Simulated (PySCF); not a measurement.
The same groups moved round the core (quinoline silyl). Isolated molecules, 0 K electronic values unless said otherwise. Strings in code marks are SMILES.

Level of theory: PBE-D3(BJ)/def2-TZVP // PBE-D3(BJ)/def2-SVP run with PySCF. All candidates: neutral, multiplicity 1. Excitations are Tamm–Dancoff values on a coarser integration grid. The basis has no diffuse functions, so Rydberg states are missing or too high.

```yaml
HOMO: -6.02 eV
T1 excitation (TDA): 2.96 eV
dipole_moment: 1.71 D
```

### Question
Which member has these values?
A. `[SiH3]c1cccc2ncccc12`
B. `[SiH3]c1ccc2ccccc2n1`
C. `[SiH3]c1ccc2ncccc2c1`
D. `[SiH3]c1cccc2cccnc12`

### Answer
C, `[SiH3]c1ccc2ncccc2c1`. The others give `[SiH3]c1cccc2cccnc12`: -6.04 eV, 2.92 eV, 3.03 D; `[SiH3]c1cccc2ncccc12`: -5.97 eV, 2.92 eV, 0.99 D; `[SiH3]c1ccc2ccccc2n1`: -5.84 eV, 2.87 eV, 2.45 D
